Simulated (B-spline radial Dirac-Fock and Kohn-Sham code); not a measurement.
# Binding energies of Sg³⁷⁺

System: Sg³⁷⁺, configuration [Xe] 4f14 5d1 (predicted ground configuration); nuclear rms radius 5.9666 fm (A = 269).

Input of the calculation (task.json; shells as n, l, electrons):

```json
{"items": [{
  "Z": 106,
  "q": 37,
  "cfg": [[1, 0, 2], [2, 0, 2], [2, 1, 6], [3, 0, 2], [3, 1, 6], [3, 2, 10], [4, 0, 2], [4, 1, 6], [4, 2, 10], [4, 3, 14], [5, 0, 2], [5, 1, 6], [5, 2, 1]],
  "A": 269,
  "rrms": 5.9666,
  "do": ["binding"]
}]}
```

Launch: `python xray_run.py task.json out`

These are calculated numbers from a B-spline atomic structure program; the model is relaxed Dirac-Fock hole states (ΔSCF) with Breit and QED corrections and a finite nucleus. Correlation and solid-state effects are left out. Energies are counted from the vacuum level.

All terms are in eV, carry their sign (relaxation lowers the binding energy) and add up to the binding energy; ⟨r⟩ is the mean radius of the orbital in the initial state.

| subshell | −ε (Koopmans) | relaxation | Breit | QED | binding energy | ⟨r⟩ (bohr) |
| --- | --- | --- | --- | --- | --- | --- |
| K | 167332.7 | -102.14 | -800.62 | -429.33 | 166000.6 | 0.011 |
| L1 | 34323.1 | -53.43 | -108.50 | -78.54 | 34082.6 | 0.045 |
| L2 | 33304.6 | -60.60 | -179.95 | -12.81 | 33051.3 | 0.035 |
| L3 | 25326.4 | -50.80 | -83.30 | -11.48 | 25180.8 | 0.048 |
| M1 | 10038.4 | -24.56 | -23.41 | -18.17 | 9972.3 | 0.117 |
| M2 | 9566.7 | -26.52 | -38.65 | -3.50 | 9498.0 | 0.109 |
| M3 | 7641.0 | -21.58 | -17.00 | -3.33 | 7599.1 | 0.131 |
| M4 | 6920.8 | -25.56 | -16.28 | 1.08 | 6880.0 | 0.112 |
| M5 | 6571.6 | -24.05 | -11.02 | 0.29 | 6536.8 | 0.118 |
| N1 | 3661.5 | -6.75 | -6.41 | -5.14 | 3643.2 | 0.251 |
| N2 | 3436.5 | -7.09 | -10.43 | -0.87 | 3418.1 | 0.247 |
| N3 | 2885.5 | -5.11 | -4.17 | -0.88 | 2875.3 | 0.285 |
| N4 | 2535.4 | -5.70 | -3.62 | 0.34 | 2526.4 | 0.277 |
| N5 | 2439.8 | -5.18 | -2.23 | 0.13 | 2432.5 | 0.288 |
| N6 | 1985.9 | -6.34 | -1.05 | 0.37 | 1978.8 | 0.266 |
| N7 | 1958.3 | -6.04 | -0.40 | 0.27 | 1952.1 | 0.271 |
| O1 | 1701.8 | -0.91 | -2.15 | -1.66 | 1697.1 | 0.481 |
| O2 | 1593.5 | -0.97 | -3.31 | -0.27 | 1588.9 | 0.486 |
| O3 | 1414.4 | -0.66 | -1.34 | -0.28 | 1412.2 | 0.545 |
| O4,5 | 1246.5 | -0.58 | -0.83 | 0.07 | 1245.2 | 0.574 |

For the deepest level, K (1s), the Breit terms make up -0.482 % of the binding energy, QED -0.259 % and orbital relaxation -0.062 %.
